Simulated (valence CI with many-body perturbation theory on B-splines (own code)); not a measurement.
# Forbidden lines of Cn9+

Computed by configuration interaction combined with many-body perturbation theory (CI+MBPT): three valence electrons over a frozen Dirac-Fock core [Rn] 5f14, a basis of 7 s, 7 p, 8 d, 6 f, 4 g, 1 h functions for each j, with the one-electron correlation potential Σ1 (screened to all orders), the two-electron term Σ2, the three-electron term Σ3, Breit, model QED; selected single and double excitations, second order for the rest, scaled by the run's own slope (own B-spline code, finite nucleus).

No measured levels were compared; by estimate terms of the open shell hold to 2 to 4 % of their energy, and close levels can change places. Excitations out of the core, of the other parity, are not computed and may begin above about 38.9 eV (a cautious bound); beyond it only levels of the ground parity were kept, without lifetimes. The start configuration was taken from a lighter ion of the sequence.

Lines 1 to 50 of 120 in falling wavelength, among levels below 313580 cm⁻¹, chosen from the decays that carry over 1 % of a level's rate. Wavelengths and rates use the calculated energies, so an error of 2000 cm⁻¹ moves a line at 10500 Å by 21 % and its rate by three times that or more. Electric multipoles are in the length gauge, E1 and E2 with the static RPA response of the core. Weak lines are less certain than strong ones. Lines between different terms over intervals too small for the method are left out, as are lines whose strength nearly cancels. Intervals below about 2000 cm⁻¹, as at the head of this list, are uncertain by tens of per cent.

Levels are named by their leading jj configuration (3d3/2^4 stands for four electrons in 3d with j = 3/2), which in mixed levels can hold well under half, so a name can repeat and another be missing. Letters in brackets count levels of one name in rising energy.

```tsv
λ vac (Å)	Upper	Lower	Type	A (s⁻¹)	Branch %
72790	(6d3/2^2 6d5/2) J=9/2	(6d3/2^2 6d5/2) J=7/2	M1	2.10e-02	99.8
10500	(6d3/2^2 6d5/2) J=7/2	(6d3/2^2 6d5/2) J=5/2 [a]	M1	1.42e+01	90.2
10320	(6d3/2 6d5/2^2) J=11/2	(6d3/2 6d5/2^2) J=9/2	M1	4.79e+00	1.1
9039	(6d3/2 6d5/2^2) J=5/2 [b]	(6d3/2 6d5/2^2) J=3/2 [a]	M1	1.00e+01	1.4
4869	(6d5/2^3) J=3/2	(6d3/2 6d5/2^2) J=3/2 [b]	M1	3.82e+01	1.7
4780	(6d3/2^2 6d5/2) J=5/2 [b]	(6d3/2^2 6d5/2) J=7/2	M1	9.20e+00	4.6
4683	(6d3/2 6d5/2^2) J=7/2 [b]	(6d3/2 6d5/2^2) J=7/2 [a]	M1	2.11e+01	3.6
4110	(6d3/2 6d5/2^2) J=5/2 [a]	(6d3/2^2 6d5/2) J=5/2 [b]	M1	1.51e+02	14.4
4068	(6d3/2 6d5/2 7s) J=3/2 [a]	(6d3/2^2 7s) J=1/2	M1	1.96e+02	1.5
4062	(6d3/2^2 6d5/2) J=5/2 [b]	(6d3/2^2 6d5/2) J=3/2	M1	6.88e+01	34.2
3634	(6d3/2 6d5/2^2) J=3/2 [b]	(6d3/2 6d5/2^2) J=1/2	M1	8.37e+01	5.5
3502	(6d3/2 6d5/2^2) J=3/2 [b]	(6d3/2 6d5/2^2) J=3/2 [a]	M1	1.22e+02	8.0
3390	(6d3/2 6d5/2^2) J=5/2 [b]	(6d3/2^2 6d5/2) J=5/2 [b]	M1	2.21e+02	31.4
3302	(6d5/2^3) J=5/2	(6d3/2 6d5/2^2) J=3/2 [b]	M1	9.96e+01	3.0
3298	(6d5/2^3) J=9/2	(6d3/2 6d5/2^2) J=11/2	M1	6.26e+01	2.9
3285	(6d3/2^2 6d5/2) J=5/2 [b]	(6d3/2^2 6d5/2) J=5/2 [a]	M1	1.62e+01	8.0
3189	(6d3/2 6d5/2^2) J=7/2 [a]	(6d3/2^2 6d5/2) J=7/2	M1	3.11e+02	18.0
3178	(6d3/2^2 6d5/2) J=5/2 [a]	(6d3/2^3) J=3/2	M1	8.29e+02	100.0
3157	(6d3/2 6d5/2 7s) J=7/2 [a]	(6d3/2^2 7s) J=5/2	M1	7.98e+02	6.9
3146	(6d3/2 6d5/2^2) J=7/2 [b]	(6d3/2^2 6d5/2) J=5/2 [b]	M1	5.35e+01	9.2
2931	(6d3/2 6d5/2^2) J=9/2	(6d3/2^2 6d5/2) J=9/2	M1	5.93e+02	60.6
2817	(6d3/2 6d5/2^2) J=9/2	(6d3/2^2 6d5/2) J=7/2	M1	3.82e+02	39.1
2682	(6d3/2^2 6d5/2) J=3/2	(6d3/2^3) J=3/2	M1	6.79e+02	99.4
2629	(6d5/2^3) J=3/2	(6d3/2 6d5/2^2) J=5/2 [b]	M1	8.78e+01	3.9
2594	(6d3/2 6d5/2^2) J=3/2 [a]	(6d3/2^2 6d5/2) J=1/2	M1	2.23e+02	10.1
2526	(6d3/2 6d5/2^2) J=1/2	(6d3/2^2 6d5/2) J=1/2	M1	1.22e+03	92.5
2499	(6d5/2^3) J=9/2	(6d3/2 6d5/2^2) J=9/2	M1	8.62e+02	39.4
2446	(6d3/2 6d5/2^2) J=7/2 [a]	(6d3/2^2 6d5/2) J=5/2 [a]	M1	1.41e+03	81.9
2440	(6d3/2^2 6d5/2) J=7/2	(6d3/2^3) J=3/2	E2	1.54e+00	9.8
2393	(6d3/2^2 6d5/2) J=1/2	(6d3/2^3) J=3/2	M1	2.51e+02	95.2
2393	(6d3/2^2 6d5/2) J=1/2	(6d3/2^3) J=3/2	E2	1.07e+01	4.0
2323	(6d3/2 6d5/2^2) J=3/2 [a]	(6d3/2^2 6d5/2) J=3/2	M1	1.32e+03	59.7
2315	(6d5/2^3) J=3/2	(6d3/2 6d5/2^2) J=5/2 [a]	M1	7.15e+02	31.7
2314	(6d3/2 6d5/2 7s) J=5/2 [a]	(6d3/2^2 7s) J=3/2	M1	8.44e+02	6.5
2283	(6d3/2 6d5/2^2) J=11/2	(6d3/2^2 6d5/2) J=9/2	M1	4.31e+02	98.5
2268	(6d3/2 6d5/2^2) J=1/2	(6d3/2^2 6d5/2) J=3/2	M1	7.38e+01	5.6
2265	(6d5/2^3) J=9/2	(6d3/2 6d5/2^2) J=7/2 [a]	M1	1.23e+03	56.4
2210	(6d3/2 6d5/2^2) J=5/2 [a]	(6d3/2^2 6d5/2) J=7/2	M1	4.68e+01	4.5
2199	(6d5/2^3) J=5/2	(6d3/2 6d5/2^2) J=7/2 [b]	M1	2.99e+02	8.9
2128	(6d3/2 6d5/2^2) J=3/2 [b]	(6d3/2^2 6d5/2) J=5/2 [b]	M1	7.04e+02	46.0
2093	(6d5/2^3) J=5/2	(6d3/2 6d5/2^2) J=5/2 [b]	M1	4.91e+02	14.6
2081	(6d5/2^3) J=3/2	(6d3/2 6d5/2^2) J=1/2	M1	4.72e+02	20.9
2073	(6d3/2 6d5/2 7s) J=3/2 [a]	(6d3/2^2 7s) J=3/2	M1	1.88e+02	1.4
2046	(6d3/2 6d5/2^2) J=3/2 [a]	(6d3/2^2 6d5/2) J=5/2 [a]	M1	6.10e+02	27.6
2043	(6d3/2 6d5/2^2) J=5/2 [a]	(6d3/2^2 6d5/2) J=3/2	M1	7.09e+02	67.7
2037	(6d5/2^3) J=3/2	(6d3/2 6d5/2^2) J=3/2 [a]	M1	7.39e+02	32.8
1984	(6d3/2 6d5/2^2) J=5/2 [b]	(6d3/2^2 6d5/2) J=7/2	M1	3.71e+02	52.7
1948	(6d3/2 6d5/2^2) J=7/2 [b]	(6d3/2^2 6d5/2) J=9/2	M1	2.11e+02	36.1
1948	(6d3/2 6d5/2^2) J=7/2 [b]	(6d3/2^2 6d5/2) J=9/2	E2	1.41e+01	2.4
1897	(6d3/2 6d5/2^2) J=7/2 [b]	(6d3/2^2 6d5/2) J=7/2	M1	2.14e+02	36.7
```

The run behind this needed 1.9 min (wall time) on one thread of Intel Xeon at 2.3 GHz. The host was shared with other jobs, which can slow a run.
